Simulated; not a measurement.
Computed with an electronic-structure code on PBE0-D4/def2-TZVP structures; ΔE is electronic, products minus reactants. CBS: MP2 limit from def2 TZ/QZ plus the TZ coupled-cluster correction, frozen cores. This one scheme is used for every species. Functionals use def2-TZVPP. One conformer a species, not always the lowest.

Reaction (substitution at a C–Si bond): `FC[SiH](F)F` + `N[SiH3]` → `FCN[SiH3]` + `F[SiH2]F`

```tsv
species	BLYP-D4 energy (Eh)
`FC[SiH](F)F`	-629.18775
`N[SiH3]`	-347.27867
`FCN[SiH3]`	-485.86668
`F[SiH2]F`	-490.59481
```

Q: Work out ΔE.

A: ΔE = (-485.86668) + (-490.59481) − (-629.18775) − (-347.27867) = 0.00493 Eh = +12.9 kJ/mol. CCSD(T)/CBS gives +14.5 kJ/mol.

Largest T1 diagnostic among the species: 0.012.

Leaving LDA and LC-ωPBE aside and taking each functional with its dispersion term where it has one, the values, not all of them listed here, spread over 6.3 kJ/mol, from CAM-B3LYP-D4 to B97M-V. LDA lies −6.1 kJ/mol from PBE without D4. At CCSD(T), def2-SVP lies −22.1 kJ/mol from the extrapolated value and def2-TZVPP −3.6 kJ/mol.

Wall times of runs on species here (5 to 10 atoms): BLYP-D4/def2-TZVPP single point (4 runs), 0.45 to 2.5 s each; PBE0-D4/def2-TZVP vibrational analysis (4 runs), 4.1 s to 2.4 min each. They ran on 2 to 4 threads of Arm Neoverse V1 or Arm Neoverse V2. The hosts were shared, and the program was a development build.
